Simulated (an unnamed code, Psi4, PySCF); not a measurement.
aniline (C$_{6}$H$_{7}$N), singlet, geometry from GFN2-xTB. Base run: MP2/6-31G** (PySCF).

Input for PySCF:
```python
from pyscf import gto, scf, mp

mol = gto.Mole()
mol.atom = '''
    N     2.26898850   -0.34589154    0.26581677
    C     0.91756321   -0.12718200    0.07978234
    C     0.32384857    1.05784892    0.51488921
    C    -1.03918263    1.24264988    0.39414758
    C    -1.83576132    0.25579586   -0.16255361
    C    -1.25309513   -0.92291663   -0.59783701
    C     0.10910245   -1.11615687   -0.48096117
    H     2.68780582   -1.05943881   -0.30846466
    H     2.83930297    0.47425910    0.39407885
    H     0.94292242    1.83040004    0.94949780
    H    -1.48309267    2.16698132    0.73495964
    H    -2.90066566    0.40457570   -0.25771264
    H    -1.86492136   -1.69850304   -1.03570909
    H     0.56087799   -2.03726852   -0.82217146
'''
mol.basis = '6-31g**'
mol.verbose = 4
mol.build()

mf = scf.RHF(mol)
mf.kernel()

pt = mp.MP2(mf)
pt.kernel()
print('E(MP2) = %.10f' % pt.e_tot)
```

The same geometry, method and basis name were run in the unnamed code and Psi4 and PySCF, at each program's defaults and at the settings that a row names. The base is PySCF at its defaults. Differences at the defaults can come from grids, fitting, cores and function types together.

```csv
code and settings,ΔE vs base (mEh),basis functions,E (Eh),SCF cycles
"PySCF, defaults (exact integrals, spherical functions, all electrons correlated)",0.000,133,-286.71576,12
"Psi4, defaults (density fitting with its default set, Cartesian functions, all electrons correlated)",…,140,…,13
"unnamed code, defaults (factorised integrals, Cartesian functions, frozen core)",7.939,140,-286.70782,-
"PySCF, frozen core",19.120,133,-286.69664,12
"Psi4, exact integrals, spherical functions, frozen core",19.120,133,-286.69664,13
"unnamed code, high accuracy, frozen core, Cartesian functions as the basis file defines them",7.929,140,-286.70783,-
```

Q: Complete the blanks.

A: 
- Psi4, defaults (density fitting with its default set, Cartesian functions, all electrons correlated), ΔE vs base (mEh): -25.676
- Psi4, defaults (density fitting with its default set, Cartesian functions, all electrons correlated), E (Eh): -286.74144
